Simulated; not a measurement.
The same path of C2H8OSi + H (13 atoms, charge 0, multiplicity 2) was run twice with different band settings. Lost on the way: Si1–H2. Made: H2–H13.

Level of theory: UKS B3LYP-D4/def2-SVP.

Relaxed end points:

```xyz
13
Properties=species:S:1:pos:R:3
Si -0.027 -0.032 -0.282
H -0.118 0.054 1.214
H 1.387 0.139 -0.710
O -0.861 1.243 -0.969
C -2.209 1.556 -0.715
H -2.411 1.683 0.366
H -2.455 2.504 -1.219
H -2.898 0.780 -1.101
C -0.696 -1.695 -0.846
H -1.743 -1.841 -0.531
H -0.652 -1.785 -1.943
H -0.100 -2.516 -0.412
H -0.347 -0.023 3.442
```

```xyz
13
Properties=species:S:1:pos:R:3
Si 0.020 0.061 -0.447
H -0.011 -0.153 2.789
H 1.378 0.195 -1.061
O -0.865 1.327 -1.096
C -2.244 1.552 -0.935
H -2.517 1.711 0.125
H -2.522 2.459 -1.497
H -2.852 0.712 -1.322
C -0.752 -1.613 -0.881
H -1.735 -1.752 -0.403
H -0.881 -1.702 -1.974
H -0.094 -2.429 -0.542
H -0.056 -0.302 3.537
```

Common settings: movable images 7; climbing image yes; optimiser quadratic models (default); start path through a guess of the saddle point; force threshold 0.03 eV/Å; iteration limit 60; end points relaxed.

| run | spring |
| --- | --- |
| 1 | 5.0 eV/Å² |
| 2 | 2.0 to 10.0 eV/Å², energy-weighted |

**Question.** What does each run give, and how far can it be trusted?

**Answer.** Run 1: converged after 14 iterations, highest image 0.009 eV above the first end. A vibrational analysis at the climbing image gives one clearly imaginary mode, 281i cm⁻¹: a first-order saddle point.
Run 2: converged after 16 iterations, highest image 0.009 eV above the first end. Another band between the same ends (7 images) ends at a top of the same energy, where a vibrational analysis finds 1 clearly imaginary mode.

Wall times: B3LYP-D4/def2-SVP relaxation (2 runs, 13 atoms), 18 s each; B3LYP-D4/def2-SVP vibrational analysis, 79 s; B3LYP-D4/def2-SVP path search (2 runs, 13 atoms), 2.7 to 3 min each. They ran on 4 threads of Arm Neoverse V2. Launch command: `dft run input.yaml --threads 4 --pin off --max-ram 5120MiB --backend cpu --events-out ev --progress --plain --runs-dir out`. Each time covers all that its run computed. The hosts were shared with other jobs. The program was a development build.
